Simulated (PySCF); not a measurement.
These are PBE-D3(BJ)/def2-TZVP // PBE0-D3(BJ)/def2-SVP (PySCF 2.14.0) values and carry that method's errors. All species are isolated molecules in the gas phase. One relaxed conformer stands for a flexible species; it need not be the lowest. Excitations are Tamm–Dancoff values on a coarser integration grid. The basis has no diffuse functions, so Rydberg states are missing or too high.

Reference species: [Al(CH3)3(CO)] (neutral, multiplicity 1).

```
Quantity                   Value
----------------------  --------
S1 excitation (TDA)      3.15 eV
S1 oscillator strength     0.000
LUMO                    -2.98 eV
```

After one change: the S1 excitation (TDA) rises by 1.70 eV; the S1 oscillator strength hardly moves; the LUMO rises by 2.16 eV.

### Question
Name the change that produced these shifts. The new species is one of these.
A. [Al(CH3)3(NCH)]
B. [Al(CH3)3(H2O)]
C. [Al(CH3)3(pyridine)]
D. [Al(CH3)3(S(CH3)2)]

### Answer
D, [Al(CH3)3(S(CH3)2)]
